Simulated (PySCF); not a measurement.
## Dipole moment and polarisability of `CS[SiH2]n1ccnc1`

C4H8N2SSi.
Cartesian coordinates in Å at the PBE0-D3(BJ)/def2-SVP level; atoms count from 1:
```xyz
16
C4H8N2SSi angstrom
C      2.5354    0.0336    0.6797
S      1.9379   -1.6505    1.0524
Si     0.3155   -1.7571   -0.3097
N     -0.8235   -0.4384    0.0490
C     -1.5461    0.3170   -0.8592
C     -2.3254    1.1629   -0.1134
N     -2.1100    0.9564    1.2236
C     -1.2205    0.0031    1.2891
H      2.9003    0.1065   -0.3542
H      1.7480    0.7793    0.8559
H      3.3703    0.2263    1.3659
H      0.6984   -1.5379   -1.7326
H     -0.3074   -3.0921   -0.1085
H     -1.4362    0.1880   -1.9337
H     -3.0269    1.9152   -0.4725
H     -0.7985   -0.4165    2.2035
```

Level: PBE0/def2-SVPD (PySCF), static field, nuclei fixed, core orbitals frozen in the response. The polarisability tensor in these axes (au):

```
x   111.70 -14.63   6.91
y   -14.63 102.54   1.04
z     6.91   1.04  99.92
```

Problem. Diagonalise the tensor; give its mean and Δα, where Δα² is half the sum of the squared differences of the eigenvalues.

Solution. Principal values 89.33, 101.31 and 123.52 au; mean 104.72 au = 15.52 Å³ = 17.27 × 10⁻⁴⁰ C²·m²/J; Δα = 30.06 au (29 % of the mean).

Problem. What is the dipole moment, and where does it point?

Solution. (2.33, -0.74, -2.24) D, 3.32 D in size, pointing from the negative to the positive side. Measured along this direction, the outermost atoms are N7 at the negative end and H9 at the positive end.

Problem. In TDDFT the mean static polarisability is Σ f/ω² over all singlet excitations (ω in hartree). How much of it do the 6 lowest give? Their energies (eV) and oscillator strengths: 5.69, 0.0134; 5.78, 0.0019; 5.86, 0.0018; 6.08, 0.0076; 6.13, 0.0129; 6.22, 0.0015.

Solution. They add up to 0.82 au, 0.8 % of the 104.72 au; the largest single term is 0.31 au, from the state at 5.69 eV. Terms in order: 0.31, 0.04, 0.04, 0.15, 0.25, 0.03 au. Higher excitations give the rest. The strengths listed sum to 0.039.

Problem. Estimate the molar refractivity from the static electronic polarisability.

Solution. Lorentz–Lorenz: R = (4π/3)N_A α = 2.5225 cm³/(mol·Å³) × 15.52 Å³ = 39.1 cm³/mol, in the limit of long wavelengths.

Problem. Rayleigh depolarisation ratio (linearly polarised light, static tensor)?

Solution. ρ = 3Δα²/(45ᾱ² + 4Δα²) = 2710.0/(493478 + 3613.3) = 0.00545.

Problem. Traceless (Buckingham) quadrupole moment about the centre of nuclear charge: eigenvalues?

Solution. -14.41, 4.71, 9.70 D·Å. The values depend on the origin, since the dipole doesn't vanish. The electronic extent ⟨r²⟩ about the same centre is 1491 bohr², a root-mean-square distance of 2.34 Å for the 76 electrons.

Isolated species at its PBE0-D3(BJ)/def2-SVP geometry (one conformer only).

The TDDFT PBE0/def2-SVPD run behind this (16 atoms in its input) took 54 s on one thread (processor not recorded).
